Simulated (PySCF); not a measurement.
# NMR problem set

PySCF calculation with structure optimised with GFN2-xTB, NMR shieldings at PBE0/pcSseg-1/GIAO and J: B3LYP/pcJ-1 (spin–dipole term left out of most H,H and C,H couplings); fast rotation and ring inversion assumed for equivalent nuclei, no solvent model, non-relativistic, single conformer.

Chemical shifts δ = σref − σ; 1H and 13C against TMS, all at this level. Multiplet labels drop J under 1 Hz and among equivalent protons, and merge close values. Unscaled 3J(H,H) run several per cent high. Where no couplings were computed, multiplicities follow the n + 1 count of equivalent neighbours, and m marks all less simple cases (inequivalent or close neighbours, rings, F or P nearby). One-bond C–F couplings are unscaled and too large by tens of Hz. Shifts are as computed. Against solution values, carbons near 30 ppm lie about +3 ppm off and those near 130 ppm about +5 ppm. Of 1211 compounds with measured shifts, 218 miss one by over three times the rms of a fit or turn the order of signals round; such compounds aren't used in these exercises.

Q: C5H5NO2Si. 1H NMR (300 MHz, computed): δ 7.38 (m, 1H), 5.72 (m, 1H), 5.10 (s, 3H). 13C{1H} NMR (computed): δ 165.5, 136.3, 121.8, 116.7, 94.1. Identify the compound.

A: `N#Cc1ccc(O[SiH3])o1`. Rings plus π bonds: 5 (1 ring in the answer). 5 carbon signals for 5 carbons: no two carbons are equivalent. Carbon types of the structure: 3 × C, 2 × CH, leaving 3 H on heteroatoms. δC 165.5: aromatic carbon bearing oxygen; σ withdrawal by the attached heteroatom moves it downfield of the ring CH carbons. δC 136.3, 94.1: aromatic CH. δC 121.8: substituted aromatic carbon next to the ring oxygen. δC 116.7: nitrile carbon; this is the usual window of a C≡N carbon, which has no attached hydrogen.

The data come from this structure; uniqueness wasn't tested.

Q: C4H4F2. 1H NMR (400 MHz, computed): δ 2.20 (t, J = 5.3 Hz, 1H), 1.87 (t, J = 14.9 Hz, 3H). 13C{1H} NMR (computed): δ 118.2 (t, J = 290.8 Hz), 83.2 (t, J = 3.1 Hz), 82.2 (t, J = 38.2 Hz), 30.5 (t, J = 27.3 Hz). Give a structure.

A: `C(#C)C(C)(F)F`. Rings plus π bonds: 2 (no ring in the answer). 4 carbon signals for 4 carbons: no two carbons are equivalent. Carbon types of the structure: 2 × C, 1 × CH, 1 × CH3, which accounts for all hydrogens. δC 118.2: propargylic fully substituted sp3 carbon bonded to 2 F; 2 electronegative neighbours deshield it. δC 83.2: terminal alkyne carbon; sp carbons lie upfield of alkene carbons because the cylindrical π system leaves one tensor component strongly shielded. δC 82.2: alkyne carbon; the triple bond shields along its axis, which puts it between sp3 and sp2 carbons. δC 30.5: methyl carbon; saturated and bonded to C and H only.

This is the structure that produced the data.

Wall time of the runs: PBE0/pcSseg-1 NMR shielding (2 runs, 10 to 14 atoms), 24 to 43 s each; B3LYP/pcJ-1 indirect spin-spin coupling (10 atoms), 60 s. They ran on one thread of Intel Xeon 6975P-C or Intel Xeon at 2.5 GHz. Each time covers all that its run computed. The hosts were shared, so the times are rough.
